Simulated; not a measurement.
Results of a calculation; reference values are marked as such.
Q: Coulomb parameter of the 5f shell of the curium ion Cm3+ in the model configuration [Rn] 5f6 7s1, as a second difference U = [E(n + 0.25) + E(n - 0.25) - 2 E(n)] / (0.25)^2 with all orbitals relaxed. "Bare": the charge of the atom changes with n. "Screened": the 7s shell takes up the change at fixed total charge, which measures U(5f,5f) + U(7s,7s) - 2 U(5f,7s). Level of theory: scalar-relativistic Kohn-Sham, r2SCAN, spin-unpolarised, spherical densities, finite nucleus; meta-GGA in the generalised Kohn-Sham scheme; Fermi nuclear charge, rms radius 5.8153 fm (a radial shooting solver on a logarithmic mesh with Libxc functionals). Estimate both.

A: U(bare) = 15.341 eV, U(screened by 7s) = 4.030 eV, against the Slater integral F0(5f,5f) = 21.440 eV with frozen orbitals.

Cost: 5 timed runs behind this took 0.2 to 0.22 s of wall time each (median 0.22 s), on one thread (processor not recorded).
